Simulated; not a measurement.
Reactions of C2H7BrO2Si, SMILES `CO[Si](C)(O)Br`.

Isolated molecules relaxed with PBE0-D4/def2-TZVP; ΔE leaves out vibrations. CCSD(T)/CBS adds triple-zeta CCSD(T) − MP2 to the extrapolated MP2 energy (def2 sets, frozen cores). This one scheme is used for every species. DFT in def2-TZVPP. B3LYP here is the variant with VWN-RPA as its local correlation; programs differ in this. For Br, Se, Ti outer-core shells are correlated without core-valence functions, which leaves a few kJ/mol of doubt a bond. Scalar relativity is left out up to krypton. Each species was taken in one conformer, which may not be the lowest.

| reaction | CCSD(T)/CBS(def2) (kcal/mol) |
| --- | --- |
| `CO[Si](C)(O)Br` + `[OH][Ti]([SH])([Cl])[Cl]` → `C[S][Ti]([OH])([Cl])[Cl]` + `CO[SiH](O)Br` | 14.7 |
| `CO[Si](C)(O)Br` + `C1C[C@@H]2C[C@@H]2C1` → `C[C@@]12CCC[C@@H]1C2` + `CO[SiH](O)Br` | 10.4 |
| `CO[Si](C)(O)Br` + `ClB[SeH]` → `C[Se]BCl` + `C[Si](O)(O)Br` | ? |
| `CO[Si](C)(O)Br` + NH₃ → CH₃NH₂ + `C[Si](O)(O)Br` | -2.5 |

(1) Fill in the missing values. (An estimate is asked.)

Largest T1 diagnostic: 0.026, for `[OH][Ti]([SH])([Cl])[Cl]`, so its coupled-cluster energy is less sure.

## Answers

(1) The calculation gave: `CO[Si](C)(O)Br` + `ClB[SeH]` → `C[Se]BCl` + `C[Si](O)(O)Br`: -13.1 kcal/mol.

Wall times of runs on species here: PBE0-D4/def2-TZVP vibrational analysis (7 runs), 7.5 s to 2.2 min each. They ran on 2 to 4 threads of various AMD EPYC and Arm Neoverse processors (where recorded), plus one NVIDIA H100 GPU for 2 of the runs. Some shared hosts and GPUs; development build.
